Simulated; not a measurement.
The numbers below are computed, except where a source is named.
The seaborgium ion Sg13+, configuration [Hg] 5f(5/2: 5, 7/2: 6) 6p(1/2: 2, 3/2: 0) (not the ground configuration). Level of theory: Dirac Kohn-Sham, BLYP, spin-unpolarised, spherical densities, finite nucleus; Fermi nuclear charge, rms radius 5.97 fm (estimated from 0.836 A^(1/3) + 0.57 fm) (a radial shooting solver on a logarithmic mesh with Libxc functionals).

Normalised radial functions P(r) = r R(r) (large component), r in bohr:

r            5d3/2    6p3/2
0.0004736   0.0000   0.0007
0.0007237   0.0001   0.0016
0.001115    0.0002   0.0034
0.001703    0.0006   0.0072
0.002624    0.0015   0.0152
0.004009    0.0037   0.0308
0.006176    0.0099   0.0605
0.009437    0.0257   0.1096
0.01442     0.0652   0.1779
0.02221     0.1575   0.2389
0.03394     0.3304   0.2111
0.05228     0.5569  -0.0024
0.07989     0.5902  -0.2916
0.1231      0.0417  -0.1981
0.188      -0.7755   0.3513
0.2873     -0.4828   0.2385
0.4426      1.0131  -0.6019
0.6763      1.4039  -0.0902
1.042       0.5515   1.0631
1.592       0.0665   0.7594
2.452       0.0014   0.1176
3.747       0.0000   0.0026

5d3/2: eigenvalue -428.92 eV, 2 radial nodes at r = 0.126, 0.334 bohr, <r> = 0.637 bohr, 90 % of the charge inside 0.917 bohr. 6p3/2 (empty): eigenvalue -228.07 eV, 4 radial nodes at r = 0.0521, 0.145, 0.324, 0.696 bohr, <r> = 1.22 bohr, 90 % of the charge inside 1.69 bohr.

The run behind this took 0.24 s of wall time on one thread (processor not recorded).
